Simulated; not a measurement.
Values are calculated unless marked as measured or tabulated.
All-electron atom: Am I in [Rn] 5f4 6d3 7s2 (not the ground configuration). Code: a radial shooting solver on a logarithmic mesh with Libxc functionals. Model: Dirac Kohn-Sham, PBEsol, spin-unpolarised, spherical densities, point nucleus; open shells fill j = l - 1/2 first.

Normalised radial functions P(r) = r R(r) (large component), r in bohr:

```
   r/bohr * 6p3/2, o 6d5/2 (the largest magnitude, 0.907, reaches the edge; | marks zero, & curves that meet)
0.0007287                             &
0.0008552                             &
0.0009955                             &
 0.001168                             &
 0.001371                             &
 0.001609                             &
 0.001888                             &
 0.002216                             &
   0.0026                             &
 0.003027                             &
 0.003552                             &
 0.004168                             o*
 0.004892                             o*
  0.00574                             o*
 0.006736                             o*
 0.007905                             o*
 0.009203                             o *
   0.0108                             o *
  0.01267                             o  *
  0.01487                             o  *
  0.01745                             o   *
  0.02048                             |o  *
  0.02404                             |o   *
  0.02798                             |o   *
  0.03284                             |o   *
  0.03853                             | o  *
  0.04522                             | o*
  0.05307                             | *o
  0.06227                            *|   o
  0.07308                          *  |   o
  0.08508                        *    |   o
  0.09984                      *      |   o
   0.1172                      *      |  o
   0.1375                        *    |o
   0.1613                            &|
   0.1893                          o  |   *
   0.2222                        o    |       *
   0.2587                       o     |         *
   0.3035                        o    |       *
   0.3562                           o |  *
    0.418                         *   |o
   0.4906                  *          |    o
   0.5757              *              |       o
   0.6756                 *           |        o
   0.7865                        *    |      o
   0.9229                             |  o *
    1.083                          o  |               *
    1.271                    o        |                       *
    1.492               o             |                          *
     1.75           o                 |                         *
    2.054          o                  |                    *
    2.391          o                  |               *
    2.806            o                |         *
    3.293              o              |     *
    3.864                 o           |  *
    4.535                    o        |*
    5.322                       o     *
    6.245                         o   *
     7.27                           o *
    8.532                            o*
    10.01                            o*
    11.75                             &
```

6p3/2: eigenvalue -26.457 eV, 4 radial nodes at r = 0.0598, 0.168, 0.382, 0.856 bohr, <r> = 1.72 bohr, 90 % of the charge inside 2.48 bohr. 6d5/2 (empty): eigenvalue -3.221 eV, 3 radial nodes at r = 0.151, 0.398, 1.00 bohr, <r> = 2.83 bohr, 90 % of the charge inside 4.43 bohr.

Timing: the run behind this took 0.31 s of wall time on one thread (processor not recorded).
